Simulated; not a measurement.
The numbers below are computed, except where a source is named.
The nuclear charge of the berkelium ion Bk+ is varied continuously with 96 electrons held in [Rn] 5f9 7s1. Code: a radial shooting solver on a logarithmic mesh with Libxc functionals. Model: Dirac Kohn-Sham, LDA (Slater exchange, Perdew-Wang correlation), spin-unpolarised, spherical densities, point nucleus; open shells fill j = l - 1/2 first. By the Hellmann-Feynman theorem dE/dZ = E(electron-nucleus)/Z, the electronic potential at the nucleus.

Z	E (hartree)	E(electron-nucleus)/Z (hartree)	HOMO	e(HOMO) (eV)	<r> HOMO (bohr)
96.2	-31522.1028	-857.061	5f7/2	-0.775	1.481
96.4	-31693.8507	-860.419	5f7/2	-2.588	1.401
96.6	-31866.2708	-863.783	5f7/2	-4.658	1.349
96.8	-32039.3645	-867.155	5f7/2	-6.914	1.309
97	-32213.1334	-870.536	5f7/2	-9.324	1.276
97.2	-32387.5795	-873.928	7s1/2	-11.013	3.488
97.4	-32562.7051	-877.330	7s1/2	-12.543	3.396
97.6	-32738.5124	-880.744	7s1/2	-14.128	3.312
97.8	-32915.0037	-884.171	7s1/2	-15.767	3.235
98	-33092.1815	-887.609	7s1/2	-17.456	3.163

The central difference of E at Z = 97 is -870.538 hartree, to compare with the third column; the second derivative is -16.9 hartree. No converged solution with all levels bound was reached at Z = 96.

Cost: 11 timed runs behind this (1 unconverged or failed) lasted 0.21 to 2.2 s of wall time each (median 0.22 s), on one thread (processor not recorded).
